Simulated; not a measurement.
Results of a calculation; reference values are marked as such.
Ne4+, 6 electrons, occupied as [He] 2p2 3d2 (not the ground configuration). Level of theory: non-relativistic Kohn-Sham, exchange-only LDA, spin-polarised, spherical densities, point nucleus; open shells are filled with parallel spins first (a radial shooting solver on a logarithmic mesh with Libxc functionals).

Normalised radial functions P(r) = r R(r), r in bohr:

r,1s down,2p up,3d up
0.01374,0.7287,0.0074,0.0000
0.0172,0.8809,0.0114,0.0000
0.02151,1.0557,0.0174,0.0001
0.02691,1.2516,0.0265,0.0001
0.03394,1.4721,0.0407,0.0003
0.04246,1.6926,0.0612,0.0006
0.05312,1.9060,0.0910,0.0010
0.06646,2.0913,0.1337,0.0020
0.08315,2.2218,0.1934,0.0036
0.104,2.2682,0.2749,0.0067
0.1301,2.2039,0.3821,0.0122
0.1628,2.0141,0.5169,0.0217
0.2037,1.7061,0.6767,0.0379
0.2548,1.3152,0.8514,0.0647
0.3188,0.9020,1.0203,0.1072
0.3989,0.5350,1.1519,0.1714
0.499,0.2651,1.2082,0.2622
0.6243,0.1051,1.1574,0.3805
0.781,0.0316,0.9917,0.5182
0.9771,0.0068,0.7415,0.6543
1.232,0.0009,0.4603,0.7572
1.542,0.0001,0.2358,0.7797
1.929,0.0000,0.0938,0.7000
2.413,0.0000,0.0272,0.5291
3.019,0.0000,0.0053,0.3221
3.777,0.0000,0.0006,0.1498
4.725,0.0000,0.0000,0.0500
5.911,0.0000,0.0000,0.0111

1s down: eigenvalue -984.91 eV, 0 radial nodes, <r> = 0.157 bohr, 90 % of the charge inside 0.281 bohr. 2p up: eigenvalue -138.23 eV, 0 radial nodes, <r> = 0.652 bohr, 90 % of the charge inside 1.06 bohr. 3d up: eigenvalue -38.965 eV, 0 radial nodes, <r> = 1.74 bohr, 90 % of the charge inside 2.67 bohr.

Time and hardware: the run behind this took 0.09 s of wall time on one thread (processor not recorded).
